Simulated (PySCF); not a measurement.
PySCF was given this input:
```python
from pyscf import gto, scf, dft, solvent

mol = gto.M(
    atom='''
C     2.28495574    0.29356386   -0.31870923
C     1.27390455   -0.39555219    0.51062439
C    -0.07607375   -0.69959336    0.00022314
C    -1.05955953    0.48467817    0.20203716
O    -2.36879394    0.17235047   -0.19749521
H     2.11445833    0.11008809   -1.37835200
H     2.26222377    1.38042338   -0.16228204
H     3.29176202   -0.03581254   -0.05890168
H     1.44872121   -0.46754721    1.57074274
H    -0.03692275   -0.92341275   -1.07104557
H    -0.50185075   -1.56070959    0.52226773
H    -0.68320346    1.36257618   -0.34173807
H    -1.12478930    0.73264420    1.26318285
H    -2.35940944   -0.07563256   -1.12896502
''',
    basis='6-31g',
    spin=1,
    verbose=4,
)

mf = dft.UKS(mol)
mf.xc = 'b3lyp'
mf = mf.PCM()
mf.with_solvent.method = 'C-PCM'
mf.with_solvent.eps = 19.264
mf.kernel()
```

Q: Give the Mulliken (on the basis functions themselves) charges in atom order at the level B3LYP/6-31G, C-PCM(2-propanol) (PySCF).

A: C1 -0.46, C2 -0.08, C3 -0.31, C4 -0.02, O5 -0.65, H6 0.15, H7 0.15, H8 0.15, H9 0.12, H10 0.14, H11 0.14, H12 0.13, H13 0.15, H14 0.39

Q: Estimate the total energy that B3LYP/6-31G, C-PCM(2-propanol) returns for this input.

A: -232.939221 Ha

Q: What HOMO energy does B3LYP/6-31G, C-PCM(2-propanol) give?

A: -4.73 eV

These values belong to the state on which the SCF converged, which isn't shown to be the lowest.
